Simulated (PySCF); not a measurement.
A series of related compounds: Cu(PH3)Cl (SMILES [PH3]->[Cu][Cl]); Cu(PH3)(SeMe) (C[Se][Cu]<-[PH3], CH$_{6}$CuPSe); Cu(PH3)(N(SiH3)2) (SMILES [SiH3][N]([SiH3])[Cu]<-[PH3]); Cu(PH3)(OMe), CH$_{6}$CuOP; Cu(PH3)(NCS) (SMILES [PH3]->[Cu][N]=C=S); Cu(PH3)(SMe) (C[S][Cu]<-[PH3], CH$_{6}$CuPS); SMILES [PH3]->[Cu][c]1ccccc1, C$_{6}$H$_{8}$CuP.

[PySCF 2.14.0 with density-fitted response routines: PBE0-D3(BJ)/def2-SVP geometry; GIAO B3LYP/pcSseg-1 (pcSseg-2 on Cu) shieldings; one conformer; non-relativistic; equivalent nuclei averaged; no solvent model]

δ = σ(ref) − σ, references computed at the same level: 31P vs H3PO4.

Problem. How does the 63Cu shielding change along the series?

Solution. 
| compound | change | σ (ppm) | HOMO–LUMO gap (eV) |
| --- | --- | --- | --- |
| Cu(PH3)Cl | base | 1076 | 5.76 |
| Cu(PH3)(SeMe) | anion: Cl to SeMe | 1101 | 3.92 |
| Cu(PH3)(N(SiH3)2) | anion: Cl to N(SiH3)2 | 983 | 4.98 |
| Cu(PH3)(OMe) | anion: Cl to OMe | 947 | 4.63 |
| Cu(PH3)(NCS) | anion: Cl to NCS | 1118 | 4.32 |
| Cu(PH3)(SMe) | anion: Cl to SMe | 1079 | 4.12 |
| Cu(PH3)Ph | anion: Cl to Ph | 1063 | 5.13 |

Problem. How does the 31P shift change along the series?

Solution. 
```csv
compound,change,δ (ppm),HOMO–LUMO gap (eV)
Cu(PH3)Cl,base,-219.1,5.76
Cu(PH3)(SeMe),anion: Cl to SeMe,-233.0,3.92
Cu(PH3)(N(SiH3)2),anion: Cl to N(SiH3)2,-213.8,4.98
Cu(PH3)(OMe),anion: Cl to OMe,-214.5,4.63
Cu(PH3)(NCS),anion: Cl to NCS,-210.3,4.32
Cu(PH3)(SMe),anion: Cl to SMe,-228.7,4.12
Cu(PH3)Ph,anion: Cl to Ph,-223.2,5.13
```

Relativistic effects, spin–orbit coupling among them, are left out; they matter for Se and for the light atoms bonded to it.

Run times: 7 timed runs behind this (B3LYP/pcSseg-1 Cu:pcSseg-2 NMR shielding; inputs of 6 to 16 atoms) needed 8.9 to 46 s of wall time each (median 19 s), on one thread of Arm Neoverse V1 or Arm Neoverse V2 (where recorded). Some hosts were shared with other jobs.
